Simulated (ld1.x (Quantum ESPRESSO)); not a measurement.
Transferability test, RRKJ potential for As

```json
{
  "Element": "arsenic (As)",
  "Generator": "ld1.x (Quantum ESPRESSO) 7.5",
  "Type": "norm-conserving RRKJ (Kleinman–Bylander form)",
  "Functional": "PBE",
  "Relativity": "scalar-relativistic",
  "Frozen core": "[Ar]",
  "Valence charge": "15",
  "Reference configuration": "3d10 4s1.75 4p3.25",
  "Partial waves": "4s (bound): rc 1.50 bohr; 4p (bound): rc 1.50 bohr; 3d (bound): rc 1.20 bohr",
  "Local potential": "all-electron potential smoothed inside 0.95 bohr (lloc = -1)",
  "Core correction": "Bessel-smoothed model core, default radius (core density twice the valence density)",
  "rho0": "0.001"
}
```

Energies are relative to the spin-unpolarised reference configuration 3d10 4s1.75 4p3.25; without spin polarisation the order of configurations can differ from experiment. Not all tests gave a result: 1 of 7 tests not solved or not reliable. Left out of the table: 3d9 4s2 4p3 (solver errors, printed error -2776 eV).

| valence configuration | charge | ΔE all-electron (eV) | error AE − PS (meV) |
| --- | --- | --- | --- |
| 3d10 4s2 4p3 | 0 | -2.332 | +0.3 |
| 3d10 4s2 4p2 | +1 | 6.817 | +1.5 |
| 3d10 4s2 4p1 | +2 | 24.735 | +8.5 |
| 3d10 4s1 4p0 | +4 | 103.085 | -20 |
| 3d10 4s0 4p5 | 0 | 16.724 | +5.6 |
| 3d10 4s2 4p0 | +3 | 52.438 | -4.7 |

Levels in the configuration 3d10 4s2 4p2:

```json
{"level": "3d", "all-electron (eV)": "-50.399", "pseudo (eV)": "-50.323"}
{"level": "4s", "all-electron (eV)": "-23.355", "pseudo (eV)": "-23.343"}
{"level": "4p", "all-electron (eV)": "-13.340", "pseudo (eV)": "-13.333"}
```

Note: ghost state, extra bound levels that the all-electron valence spectrum of the same l lacks: s at -147.7 eV. A true bound ghost makes a file unfit for plane-wave use.

Timing: the calculation behind this needed 1.7 s of wall time on one thread (processor not recorded).
